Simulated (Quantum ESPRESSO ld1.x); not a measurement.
Species: the americium ion Am43+. Configuration: [Ar] 3d10 4s2 4p5 4d10 4f6 5f1 (not the ground configuration).

Method: scalar-relativistic Kohn-Sham, LDA (Slater exchange, VWN5 correlation), spin-polarised, spherical densities, point nucleus; open shells are filled with parallel spins first; computed with ld1.x of Quantum ESPRESSO 7.5.

Energy parts (eV):
part                      energy
total                  -794664.0
kinetic                 955035.8
electron-nucleus      -1931245.6
Hartree                 192703.7
exchange-correlation    -11157.9

Orbitals (lengths in bohr, moments of r in powers of bohr):
orbital  occ.  eigenvalue (eV)  <1/r>
1s up       1          -127415  130.6
1s down     1          -127413  130.6
2s up       1         -25598.2  30.78
2s down     1         -25596.6  30.78
2p up       3         -21333.1  25.17
2p down     3         -21331.3  25.17
3s up       1         -7859.56  11.35
3s down     1         -7847.83  11.36
3p up       3         -6682.17  9.787
3p down     3         -6669.73  9.799
3d up       5         -5723.58  9.045
3d down     5         -5713.49  9.056
4s up       1         -3229.46  5.195
4s down     1         -3212.32  5.185
4p up       3         -2821.93  4.590
4p down     2         -2805.78  4.580
4d up       5         -2447.78  4.224
4d down     5         -2431.80  4.213
4f up       6         -2087.45  3.946
4f down     0         -2069.46  3.940
5f up       1         -1227.73  2.195
5f down     0         -1216.86  2.192

The highest occupied level is 5f up at -1227.7 eV. The configuration is held as typed, so some empty levels lie below it. The density falls to 0.001 e/bohr^3 at r = 1.24 bohr. Spin moment in Bohr magnetons: 8. Summed over all electrons, <r^2> = 3.273 bohr^2, which gives a Langevin (diamagnetic) susceptibility term of -2.59 x 10^-6 cm^3/mol.

Cost: the calculation behind this needed 0.84 s of wall time on one thread (processor not recorded).
